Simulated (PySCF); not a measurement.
NICS in rings of unrelated molecules.

NICS = −σ at a ghost point: NICS(0) at the centroid of the ring atoms, NICS(1) 1 Å to either side along the normal of their mean plane, zz for the tensor component along that normal. Level: GIAO PBE0/pcSseg-1 (PySCF, non-relativistic, gas phase) on the GFN2-xTB geometries, one conformer each. Atom numbers follow the mapped SMILES.

Task: Order these rings by mean NICS(1)zz, lowest (most negative) first (ppm).
A. ring N2–N3–N4–C5–C6 in `[CH3:1][n:2]1[n:3][n:4][cH:5][c:6]1[C:7]([F:8])([F:9])[F:10]`
B. ring C3–O4–C5–C10–P11 in `[O:1]=[CH:2][c:3]1[o:4][c:5]2[cH:6][cH:7][cH:8][cH:9][c:10]2[p:11]1`
C. ring Si2–N3–Si4–N6–Si7 in `[CH3:1][Si@@H:2]1[NH:3][Si@@H:4]([OH:5])[NH:6][SiH2:7]1`
D. ring C2–C3–C4–C5–C6–C10 in `[F:1][C@@H:2]1[CH2:3][CH2:4][CH2:5][C@@H:6](/[CH:7]=[CH:8]/[Cl:9])[CH2:10]1`
E. ring C3–P4–C5–N6–N7 in `[CH:1]#[C:2][c:3]1[p:4][cH:5][n:6][n:7]1[CH2:8][CH:9]=[CH2:10]`
F. ring C5–C6–C7–P8–C9–C10 in `[F:1][C:2]([F:3])([F:4])[c:5]1[cH:6][cH:7][p:8][cH:9][cH:10]1`

Result: A (-32.6), E (-28.8), F (-26.9), B (-22.0), C (0.2), D (3.1).

```tsv
SMILES	ring	NICS(0)	NICS(1)	NICS(1)zz	HOMA	rms pucker (Å)	ring atoms with four or more neighbours
Cn1nncc1C(F)(F)F	5-membered ring with 3 N; formal bonds all aromatic	-13.1	-13.2	-32.6	0.96	0.00	0
C#Cc1pcnn1CC=C	5-membered ring with 2 N and P; formal bonds all aromatic	-12.9	-12.4	-28.8	0.85	0.00	0
FC(F)(F)c1ccpcc1	6-membered ring with P; formal bonds all aromatic	-7.7	-10.8	-26.9	0.93	0.00	0
O=Cc1oc2ccccc2p1	5-membered ring with O and P; formal bonds all aromatic	-9.5	-10.3	-22.0	0.32	0.00	0
C[Si@@H]1N[Si@@H](O)N[SiH2]1	5-membered ring with 2 N and 3 Si; formal bonds all single	-5.6	-2.7	0.2	–	0.07	3
F[C@@H]1CCC[C@@H](/C=C/Cl)C1	6-membered carbocycle; formal bonds all single	-1.8	-2.1	3.1	–	0.24	6
```

NICS(0) gives another order. The isotropic NICS(1) gives the same order. Over the 4 rings with a HOMA value its correlation coefficient with NICS(1)zz is -0.86. HOMA uses Krygowski's 1993 parameters; it is left out where a ring has a four-coordinate atom, a triple bond, no multiple bond or a kind of bond without parameters. NICS(1) and NICS(1)zz are means over the two faces.

Run times: 6 timed runs behind this (PBE0/pcSseg-1 NMR shielding; inputs of 14 to 22 atoms) needed 31 s to 3.7 min of wall time each (median 39 s), on one thread of various Arm Neoverse and Intel Xeon processors (where recorded). Some machines were shared, so the times are rough.
